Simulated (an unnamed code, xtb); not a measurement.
PBE-D3(BJ) against CCSD(T) for [HOSi]+, multiplicity 1. Each level is taken at its own relaxed geometries (xtb for GFN1-xTB; the unnamed code for the rest; where no basis is named, def2-TZVP; correlated levels with the program's default frozen cores; DFT functionals carry a dispersion term only where D3 is named; B3LYP without a tag has the VWN-RPA local term).

The structure compared is the lowest at CCSD(T) among those that both levels reach and that pass the checks made (modes over 15 cm⁻¹, clear bonding, no singlet with degenerate open orbitals and, where defined, T1 under 0.022 for singlets or 0.03 for open shells and <S²> within 0.1 of the pure value). Its geometry at CCSD(T):

```xyz
3

O     -0.1914    -0.0039    -0.0018
Si     1.3498     0.0268     0.0122
H     -1.1583    -0.0229    -0.0105
```
Charge +1, spin multiplicity 1.

```json
[
 {"quantity": "mean O–H bond (Å)", "GFN1-xTB": "0.962", "B3LYP/6-31G*": "0.971", "HF/6-31G*": "0.952", "HF": "0.946", "PBE-D3(BJ)": "0.975", "PBE0-D3(BJ)": "0.964", "MP2": "0.969", "CCSD(T)": "0.967", "PBE-D3(BJ) − CCSD(T)": "+0.008"},
 {"quantity": "mean O–Si bond (Å)", "GFN1-xTB": "1.568", "B3LYP/6-31G*": "1.558", "HF/6-31G*": "1.533", "HF": "1.518", "PBE-D3(BJ)": "1.555", "PBE0-D3(BJ)": "1.538", "MP2": "1.543", "CCSD(T)": "1.542", "PBE-D3(BJ) − CCSD(T)": "+0.013"},
 {"quantity": "highest mode (cm⁻¹)", "GFN1-xTB": "3589", "B3LYP/6-31G*": "3771", "HF/6-31G*": "4066", "HF": "4096", "PBE-D3(BJ)": "3694", "PBE0-D3(BJ)": "3841", "MP2": "3789", "CCSD(T)": "3816", "PBE-D3(BJ) − CCSD(T)": "-122"},
 {"quantity": "harmonic zero-point energy (kcal/mol)", "GFN1-xTB": "8.51", "B3LYP/6-31G*": "8.11", "HF/6-31G*": "8.67", "HF": "8.73", "PBE-D3(BJ)": "7.91", "PBE0-D3(BJ)": "8.25", "MP2": "8.20", "CCSD(T)": "8.21", "PBE-D3(BJ) − CCSD(T)": "-0.30"}
]
```

The ab initio and DFT runs are restricted. Only some starts were tried; other isomers or loose complexes may lie lower. Modes are matched by rank, not by symmetry. 

CCSD(T) is a level with limits of its own, so these are differences from it and not errors. Differences are taken before rounding.
Bonds are judged by distance (1.2 times the sum of covalent radii, 1.32 for bridging hydrogen, 1.5 where pieces are held stiffly; atoms across a flat four-ring of two O, N, S or halogen bridges, and doubly bridged s-block atoms, are not joined).
